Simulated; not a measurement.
All-electron atom: Dy II in [Xe] 4f10 6s1 (the NIST ground configuration). Calculated with a radial shooting solver on a logarithmic mesh with Libxc functionals: Dirac Kohn-Sham, PBE, spin-unpolarised, spherical densities, point nucleus; open shells are shared between the two j in proportion to 2j + 1; speed of light set to 411.108 atomic units (3 times the physical value, a model run).

Unscreened Slater integrals over Kohn-Sham orbitals (hartree). Large and small components are both included. Empty in this configuration: 5d3/2.

F0(6s1/2,6s1/2): 0.22858
F0(6s1/2,4f7/2): 0.29868
G3(6s1/2,4f7/2): 0.0096491
F0(6s1/2,4f5/2): 0.29871
G3(6s1/2,4f5/2): 0.0096154
F0(6s1/2,5p3/2): 0.28507
G1(6s1/2,5p3/2): 0.020083
F0(6s1/2,5d3/2): 0.26076
G2(6s1/2,5d3/2): 0.081325
F0(4f7/2,4f7/2): 1.1331
F2(4f7/2,4f7/2): 0.52633
F4(4f7/2,4f7/2): 0.32797
F6(4f7/2,4f7/2): 0.23533
F0(4f7/2,4f5/2): 1.1342
F2(4f7/2,4f5/2): 0.52691
F4(4f7/2,4f5/2): 0.32834
G2(4f7/2,4f5/2): 0.52677
G4(4f7/2,4f5/2): 0.32825
G6(4f7/2,4f5/2): 0.23554
F0(4f7/2,5p3/2): 0.68555
F2(4f7/2,5p3/2): 0.22579
G2(4f7/2,5p3/2): 0.11732
G4(4f7/2,5p3/2): 0.089731
F0(4f7/2,5d3/2): 0.44771
F2(4f7/2,5d3/2): 0.097213
G3(4f7/2,5d3/2): 0.037151
G5(4f7/2,5d3/2): 0.027629
F0(4f5/2,4f5/2): 1.1352
F2(4f5/2,4f5/2): 0.52749
F4(4f5/2,4f5/2): 0.32872
F0(4f5/2,5p3/2): 0.68582
F2(4f5/2,5p3/2): 0.22557
G2(4f5/2,5p3/2): 0.11696
G4(4f5/2,5p3/2): 0.089498
F0(4f5/2,5d3/2): 0.44780
F2(4f5/2,5d3/2): 0.097029
G1(4f5/2,5d3/2): 0.048926
G3(4f5/2,5d3/2): 0.036992
F0(5p3/2,5p3/2): 0.56737
F2(5p3/2,5p3/2): 0.30462
F0(5p3/2,5d3/2): 0.41160
F2(5p3/2,5d3/2): 0.18400
G1(5p3/2,5d3/2): 0.21060
G3(5p3/2,5d3/2): 0.12777
F0(5d3/2,5d3/2): 0.33781
F2(5d3/2,5d3/2): 0.16740

Timing: the calculation behind this took 0.16 s of wall time on one thread (processor not recorded).
